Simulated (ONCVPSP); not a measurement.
# An odd input for ONCVPSP 4.0.1 (Cf (Z = 98))

Command:

```bash
oncvpsp.x < Cf.dat > Cf.out
```

Input:

```
# ATOM AND REFERENCE CONFIGURATION
# atsym  z   nc   nv     iexc    psfile
  Cf 98.00   12    5        3      upf
#
#   n    l    f
    1    0    2.00
    2    0    2.00
    2    1    6.00
    3    0    2.00
    3    1    6.00
    3    2   10.00
    4    0    2.00
    4    1    6.00
    4    2   10.00
    4    3   14.00
    5    0    2.00
    5    1    6.00
    5    2   10.00
    5    3   10.00
    6    0    2.00
    6    1    6.00
    7    0    2.00
#
# PSEUDOPOTENTIAL AND OPTIMIZATION
# lmax
    3
#
#   l,   rc,      ep,       ncon, nbas, qcut
    0    2.25    0.00    4    8    4.10
    1    2.75    0.00    4    7    4.10
    2    0.90    0.00    4    7   10.50
    3    1.65    0.00    5   11   10.10
#
# LOCAL POTENTIAL
# lloc, lpopt,  rc(5),   dvloc0
    4    5    0.80    0.00
#
# VANDERBILT-KLEINMAN-BYLANDER PROJECTORs
# l, nproj, debl
    0    2    1.70
    1    1    2.20
    2    1    2.30
    3    2    2.30
#
# MODEL CORE CHARGE
# icmod, fcfact, rcfact
    1    0.25    0.00
#
# LOG DERIVATIVE ANALYSIS
# epsh1, epsh2, depsh
   -6.00    5.00    0.04
#
# OUTPUT GRID
# rlmax, drl
    6.00    0.01
#
# TEST CONFIGURATIONS
# ncnf
    4
# nvcnf
#   n    l    f
    5
    5    2   10.00
    5    3   10.00
    6    0    2.00
    6    1    6.00
    7    0    1.00
#
    5
    5    2   10.00
    5    3   10.00
    6    0    2.00
    6    1    6.00
    7    0    0.00
#
    5
    5    2   10.00
    5    3    9.00
    6    0    2.00
    6    1    6.00
    7    0    0.00
#
    5
    5    2   10.00
    5    3    8.00
    6    0    2.00
    6    1    6.00
    7    0    0.00
#
```

This is an input that runs to its end, with one change: nbas of l = 3 set to 11. The unchanged file is no sound one. Note: ghosts flagged at negative energy: s at -571.1 eV, p at -392.9 eV; GHOST(+) flagged for s at 36.7 eV. A true bound ghost makes a file unfit for plane-wave use.

Q: How does the run end?

A: The program refuses the input: "test_data: must have ncon+3 <= nbas <= ncon+5, l= 3".

```
ONCVPSP  (Optimized Norm-Conservinng Vanderbilt PSeudopotential)
scalar-relativistic version 4.0.1

test_data: must have ncon+3 <= nbas <= ncon+5, l=   3
 for nproj=2
ERROR: test_data found   1 ERROR; stopping
```
